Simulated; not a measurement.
Gas-phase electronic energies from the program, PBE0-D4/def2-TZVP geometries. CCSD(T)/CBS is the MP2 limit (def2-TZVPP, def2-QZVPP) plus CCSD(T) − MP2 in def2-TZVPP, frozen cores. This one scheme is used for every species. DFT in def2-TZVPP. B3LYP here is the variant with VWN-RPA as its local correlation; programs differ in this. HSE06 is defined as in plane-wave codes. Scalar relativity is left out up to krypton. One conformer a species, not always the lowest.

Reaction (ligand exchange at a Zn–C bond): `N[CH2][ZnH]` + `BS` → `B[S][ZnH]` + CH₃NH₂

`N[CH2][ZnH]`:

Cartesian coordinates in Å:
```
N 0.517 -1.122 0.137
C 0.392 0.290 -0.236
Zn -1.253 1.052 0.516
H -0.210 -1.678 -0.292
H 1.398 -1.509 -0.184
H 0.488 0.488 -1.315
H 1.211 0.841 0.242
H -2.543 1.638 1.133
```

`BS`:

Z-matrix (Å, degrees):
```
B
S 1 1.765
H 1 1.192 2 115.8
H 1 1.190 2 121.4 3 -180.0
H 2 1.344 1 99.2 3 180.0
```

`B[S][ZnH]`:

Cartesian coordinates in Å:
```
B -0.950 0.002 -0.693
S 0.220 -1.333 -0.633
Zn 1.345 -0.202 0.863
H -1.887 -0.080 -1.429
H -0.826 0.989 -0.014
H 2.099 0.624 1.906
```

CH₃NH₂:

Cartesian coordinates in Å:
```
C 0.195 0.032 0.533
N -0.421 0.248 -0.765
H 0.706 -0.935 0.656
H -0.566 0.109 1.312
H 0.926 0.821 0.723
H -1.111 -0.467 -0.956
H 0.270 0.192 -1.502
```

| level | ΔE (kJ/mol) |
| --- | --- |
| LDA (SPW92) | -121.2 |
| PBE-D4 | -123.2 |
| BLYP-D4 | -118.3 |
| B3LYP-D4 | -125.4 |
| BHLYP-D4 | -135.1 |
| ωB97M-V | -127.8 |
| r2SCAN0 | -136.8 |
| HSE06 | -130.7 |

Task: What does CCSD(T)/CBS give? (An estimate is asked.)

Result: the program gave: -132.4 kJ/mol. The listed levels differ from it by 11.2, 9.2, 14.1, 7.0, -2.7, 4.6, -4.4, 1.7 kJ/mol.

Largest T1 diagnostic among the species: 0.017.

From PBE to PBE0 (25 % exact exchange), in def2-TZVPP and without D4, ΔE moves by −7.8 kJ/mol. In def2-TZVPP, CCSD(T) changes the Hartree–Fock value by +17.5 kJ/mol (the triples alone add +0.8 kJ/mol) and MP2 by +15.9 kJ/mol. Leaving LDA and LC-ωPBE aside and taking each functional with its dispersion term where it has one, the values, not all of them listed here, spread over 18.6 kJ/mol, from r2SCAN0-D4 to BLYP-D4.

Wall times of runs on species here (5 to 8 atoms): BLYP-D4/def2-TZVPP single point (4 runs), 0.55 to 2.1 s each; BHLYP-D4/def2-TZVPP single point (4 runs), 0.66 to 3.3 s each; B3LYP-D4/def2-TZVPP single point (4 runs), 0.75 to 4.9 s each; MP2/def2-QZVPP single point, 4.9 s; wB97M-V/def2-TZVPP single point (4 runs), 2.1 to 12 s each; PBE0-D4/def2-TZVP vibrational analysis (4 runs), 8 s to 1.8 min each. They ran on 2 threads of AMD EPYC 7R13 or Arm Neoverse V2 (where recorded). Some hosts were shared with other jobs. The program was a development build.
